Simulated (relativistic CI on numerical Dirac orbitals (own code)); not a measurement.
Computed by Dirac-Coulomb-Breit CI, separate exchange-only KLI orbitals for each configuration, a model potential for QED, unscaled Slater integrals (own radial code, finite nucleus).

The strongest absorption lines from the ground level of an ion, among the configurations computed and to levels below about 577 eV (vacuum wavelength in Å, gf): 24.629 (2.3), 25.877 (2.9), 36.233 (0.6), 36.503 (5), 38.606 (2.2), 41.947 (0.6), 43.183 (0.65), 44.137 (0.69).

(1) Which ion is it?
A. Ac LIV
B. At XLVIII
C. Ac LII
D. Tl XLIV

## Answers

(1) C. Ac LII has 38 electrons and the ground level 4s2 4p6 4d2 3F_2; the strongest line goes to 4s2 4p6 4d 4f 3G°_3. The pattern of lines fixes the number of electrons, and along that sequence the line energies rise steadily with the charge (about as its square where n changes within one kind of shell, about linearly where n is kept but much faster in heavy ions where fine structure, which grows about as Z⁴, sets the gap, and irregularly where shells cross), which fixes Z. Configurations outside the model, such as inner-shell arrays, can give stronger lines. At this charge energies of transitions that change n are usually good to better than 1 %, and those within a shell (Δn = 0) to a few per cent.

LS names give the leading component of a level, which can be under half, so a name can repeat, a term be missing and a line seem to break the LS rules.

The run behind this needed 2.6 s of wall time on one thread of Intel Xeon Platinum 8488C (Sapphire Rapids). The host was shared with other jobs.
